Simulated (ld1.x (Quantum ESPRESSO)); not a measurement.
## Transferability test, TM potential for Po

```json
{"Element": "Po (Z = 84)", "Generator": "ld1.x (Quantum ESPRESSO) 7.5", "Type": "norm-conserving Troullier–Martins (Kleinman–Bylander form)", "Functional": "PBEsol", "Relativity": "fully relativistic", "Frozen core": "[Xe] 4f14 5d10", "Valence charge": "6", "Reference configuration": "6s2 6p4", "Partial waves": "6s (bound): rc 1.35 bohr; 6p (bound): rc 2.05 bohr", "Local potential": "all-electron potential smoothed inside 1.35 bohr (lloc = -1)", "Core correction": "Bessel-smoothed model core inside 0.75 bohr"}
```

Open shells are filled in proportion to 2j + 1 (rel_dist='average').

Energies are relative to the spin-unpolarised reference configuration 6s2 6p4; without spin polarisation the order of configurations can differ from experiment.

```json
{"valence configuration": "6s2 6p3", "charge": "+1", "ΔE all-electron (eV)": "9.425", "error AE − PS (meV)": "-6.7"}
{"valence configuration": "6s2 6p2", "charge": "+2", "ΔE all-electron (eV)": "26.678", "error AE − PS (meV)": "-48"}
{"valence configuration": "6s2 6p1", "charge": "+3", "ΔE all-electron (eV)": "52.484", "error AE − PS (meV)": "-171"}
{"valence configuration": "6s1 6p5", "charge": "0", "ΔE all-electron (eV)": "11.202", "error AE − PS (meV)": "-64"}
{"valence configuration": "6s0 6p6", "charge": "0", "ΔE all-electron (eV)": "22.713", "error AE − PS (meV)": "-262"}
{"valence configuration": "6s2 6p0", "charge": "+4", "ΔE all-electron (eV)": "87.391", "error AE − PS (meV)": "-455"}
{"valence configuration": "6s2 6p3.5", "charge": "+0.5", "ΔE all-electron (eV)": "3.789", "error AE − PS (meV)": "-1.2"}
```

Levels in the configuration 6s2 6p3:

```csv
level,all-electron (eV),pseudo (eV)
6s j=1/2,-24.959,-24.989
6p j=1/2,-15.090,-15.112
6p j=3/2,-12.252,-12.268
```

Note: ghost states, extra bound levels that the all-electron valence spectrum of the same l lacks: s at -130.1 eV, p3/2 at -79.0 eV, p1/2 at -64.2 eV, d at -42.8 eV. A true bound ghost makes a file unfit for plane-wave use.

Run time: the calculation behind this took 1.6 s (wall time) on one thread (processor not recorded).
